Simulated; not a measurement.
Reactions of BrH$_{2}$InOS (`[OH][In]([SH])[Br]`).

Calculated with an electronic-structure code (gas phase, PBE0-D4/def2-TZVP geometries, no zero-point term in ΔE). CBS: MP2 limit from def2 TZ/QZ plus the TZ coupled-cluster correction, frozen cores. This one scheme is used for every species, atoms too. DFT in def2-TZVPP. B3LYP here is the variant with VWN-RPA as its local correlation; programs differ in this. No spin–orbit coupling; open shells (•) take unrestricted orbitals. Spin–orbit coupling would lower the free atoms: a little for O, S; clearly for Br; strongly for In. Elements past krypton have def2 core potentials. Bonds to Br, Ge, In are less sure, by a few kJ/mol each and by 10 to 20 or more in all where they break to atoms, as the def2 sets lack core-valence functions. Scalar relativity is left out up to krypton. Each species was taken in one conformer, which may not be the lowest.

```json
{"reaction": "`[OH][In]([SH])[Br]` + HCl → `[OH][In]([SH])[Cl]` + HBr", "B3LYP-D4 (kcal/mol)": "4.4"}
{"reaction": "`[OH][In]([SH])[Br]` + `O[SiH3]` → `[OH][In]([SH])[O][SiH3]` + HBr", "B3LYP-D4 (kcal/mol)": "21.9"}
{"reaction": "`[OH][In]([SH])[Br]` + H–F → `[F][In]([SH])[Br]` + H₂O", "B3LYP-D4 (kcal/mol)": "-7.2"}
{"reaction": "`[OH][In]([SH])[Br]` → `[OH][In][Br]`• + `[SH]`•", "B3LYP-D4 (kcal/mol)": "66.2"}
{"reaction": "`[OH][In]([SH])[Br]` + `C=C[Si](N)(N)O` → `[OH][In]([OH])[SH]` + `C=C[Si](N)(N)Br`", "B3LYP-D4 (kcal/mol)": "27.1"}
{"reaction": "`[OH][In]([SH])[Br]` → Br• + 2 H• + In• + O• + S•", "B3LYP-D4 (kcal/mol)": "396.0"}
{"reaction": "`[OH][In]([SH])[Br]` + `[SH][GeH]` → `[SH][In]([SH])[Br]` + `[OH][GeH]`", "B3LYP-D4 (kcal/mol)": "-8.6"}
{"reaction": "`[OH][In]([SH])[Br]` + H₂O → `[OH][In]([OH])[Br]` + H₂S", "B3LYP-D4 (kcal/mol)": "16.3"}
{"reaction": "`[OH][In]([SH])[Br]` + NH₃ → `[NH2][In]([SH])[Br]` + H₂O", "B3LYP-D4 (kcal/mol)": "4.7"}
{"reaction": "`[OH][In]([SH])[Br]` + HBr → `[OH][In]([Br])[Br]` + H₂S", "B3LYP-D4 (kcal/mol)": "-9.0"}
```

Question: Give the CCSD(T)/CBS values in the same order. (Best estimate.)

Answer: The calculation gave: 5.0, 20.8, -5.6, 75.3, 25.9, 412.1, -8.6, 16.6, 3.4, -9.2 kcal/mol.

Largest T1 diagnostic: 0.018, for `[OH][In][Br]`•.

Wall-clock times of runs on species here (2 to 14 atoms): PBE0-D4/def2-TZVPP single point (22 runs), 0.15 to 6 s each on 2 to 4 threads, plus one NVIDIA H100 GPU for 2 of the runs; B3LYP-D4/def2-TZVPP single point (22 runs), 0.25 to 8 s each on 2 to 4 threads, plus one NVIDIA H100 GPU for 2 of the runs; PBE0-D4/def2-TZVP relaxation (22 runs), 0.6 to 73 s each on 2 to 4 threads, plus one NVIDIA H100 GPU for 4 of the runs; PBE0-D4/def2-TZVP vibrational analysis (17 runs), 0.8 s to 2.3 min each on 2 to 4 threads. They ran on various AMD EPYC, Arm Neoverse and Intel Xeon processors (where recorded). Some hosts and some GPUs were shared, so the times are rough. The program was a development build.
